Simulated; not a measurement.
Isolated molecules relaxed with PBE0-D4/def2-TZVP; ΔE leaves out vibrations. CBS: MP2 limit from def2 TZ/QZ plus the TZ coupled-cluster correction, frozen cores. Functionals use def2-TZVPP. B3LYP here is the variant with VWN-RPA as its local correlation; programs differ in this. For Br outer-core shells are correlated without core-valence functions, which leaves a few kJ/mol of doubt a bond. Scalar relativity is left out up to krypton. Each species was taken in one conformer, which may not be the lowest.

Consider the redistribution: `CO[SiH2]CN` + `N[Si]Br` → `NC[SiH2]N` + `CO[Si]Br`.

| level | ΔE (kcal/mol) | difference from CCSD(T)/CBS |
| --- | --- | --- |
| PBE-D4 | 0.9 | -0.8 |
| r2SCAN-D4 | 1.6 | -0.1 |
| PBE0-D4 | 1.6 | -0.1 |
| B3LYP-D4 | 1.3 | -0.4 |
| ωB97X-V | 1.9 | 0.2 |
| ωB97M-V | 1.4 | -0.3 |
| B2PLYP | 1.4 | -0.3 |
| PBE | 0.9 | -0.8 |
| r2SCAN | 1.6 | -0.1 |
| PBE0 | 1.6 | -0.1 |
| B3LYP | 1.3 | -0.4 |
| HF/def2-TZVPP | 3.0 | 1.3 |
| MP2/def2-TZVPP | 1.5 | -0.2 |
| SCS-MP2/def2-TZVPP | 1.8 | 0.1 |
| CCSD/def2-TZVPP | 2.1 | 0.4 |
| CCSD(T)/def2-TZVPP | 1.8 | 0.1 |
| HF/def2-QZVPP | 2.9 | 1.2 |
| MP2/def2-QZVPP | 1.4 | -0.3 |
| SCS-MP2/def2-QZVPP | 1.8 | 0.1 |
| HF/CBS(def2) | 2.9 | 1.2 |
| MP2/CBS(def2) | 1.4 | -0.3 |
| CCSD/CBS(def2) | 1.9 | 0.2 |
| CCSD(T)/CBS | 1.7 | 0 |

Largest T1 diagnostic among the species: 0.012.

In def2-TZVPP, CCSD(T) changes the Hartree–Fock value by −1.2 kcal/mol (the triples alone add −0.3 kcal/mol) and MP2 changes it by −1.5 kcal/mol.

CCSD(T)/CBS has its own doubt, a few kJ/mol and more with outer-core shells, so smaller differences from it don't rank the levels.

Wall times of runs on species here (5 to 14 atoms): PBE-D4/def2-TZVPP single point (4 runs), 1.1 to 3.3 s each; r2SCAN-D4/def2-TZVPP single point (4 runs), 2.2 to 7.5 s each; MP2/def2-QZVPP single point (4 runs), 6 to 52 s each; CCSD(T)/def2-TZVPP single point (4 runs), 14 s to 6.1 min each. They ran on 2 to 4 threads of Arm Neoverse V1 or Arm Neoverse V2 (where recorded). Some hosts were shared, and the program was a development build.
